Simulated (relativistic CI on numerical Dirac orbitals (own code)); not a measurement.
**One change at a time: Rg⁶⁸⁺**

Base calculation: Dirac-Coulomb-Breit CI, orbitals from a KLI potential per configuration, model QED (radiative potential, 1s self-energy scaled to tabulated hydrogen-like ionisation energies up to Z = 110 and extrapolated), unscaled Slater integrals.

Configuration list (outside the closed core [Ar] 3d10): 4s²4p⁶4d⁷, 4s²4p⁶4d⁶4f, 4s²4p⁵4d⁸, 4s²4p⁵4d⁷4f, 4s4p⁶4d⁸, 4s4p⁶4d⁷4f, 4s²4p⁶4d⁶5s, 4s²4p⁶4d⁵4f5s, 4s²4p⁶4d⁶5p, 4s²4p⁵4d⁷5s, 4s²4p⁶4d⁶5f, 4s²4p⁶4d⁵5s5p, 4p⁶4d⁸4f, 4s²4p⁶4d⁶6s, 4s4p⁶4d⁷5s, 4p⁶4d⁹, 4p⁵4d¹⁰, 4p⁵4d⁹4f, 4s²4p⁶4d⁵5s², 4s²4p⁶4d⁴4f5s², 4s²4p⁵4d⁵4f5s², 4s4p⁶4d⁵4f5s², 4p⁶4d⁸5s, 4p⁵4d⁹5s, 4p⁵4d⁸4f5s, 4p⁶4d⁷5s², 4p⁶4d⁶4f5s², 4p⁵4d⁸5s², 4p⁵4d⁷4f5s². Double excitations out of closed p, d and f shells are left out; levels of such configurations are missing from the list, as are those of other unlisted configurations, and high levels can miss mixing partners.

Variants: (1) configuration mixing switched off. Shifts of the energy above 4s²4p⁶4d⁷ ⁴F9/2, in eV, for the lowest level and the first level of each name with at least 55 % of one term (blank where a level changes its place among those of its configuration and J or its character, or is not in the variant):

| Level | Base | Δ(1) |
| --- | --- | --- |
| 4s²4p⁶4d⁷ ⁴F9/2 | 0.000 | 0.000 |
| 4s²4p⁶4d⁷ ⁴F7/2 | 144.715 | -0.432 |
| 4s²4p⁶4d⁷ ⁴P5/2 | 153.793 | -0.555 |
| 4s²4p⁶4d⁷ ²H11/2 | 155.265 | -0.058 |
| 4s²4p⁶4d⁷ ²F7/2 | 161.170 | -0.418 |
| 4s²4p⁶4d⁷ ²D3/2 | 178.107 | -1.389 |
| 4s²4p⁶4d⁷ ⁴F5/2 | 294.559 | -0.968 |
| 4s²4p⁵4d⁸ ⁴G°11/2 | 475.173 | -2.583 |

At this charge energies of transitions that change n are usually good to better than 1 %, and those within a shell (Δn = 0) to a few per cent.

Ionisation energy from the two ground configurations alone: base 5002.72 eV.

LS names give the leading component of a level, which can be under half, so a name can repeat, a term be missing and a line seem to break the LS rules.

Time and hardware: of two timed runs behind this, the shorter took 16 s of wall time and the longer 17 s, on one thread of Intel Xeon Platinum 8259CL (Skylake/Cascade Lake). The hosts were shared with other jobs.
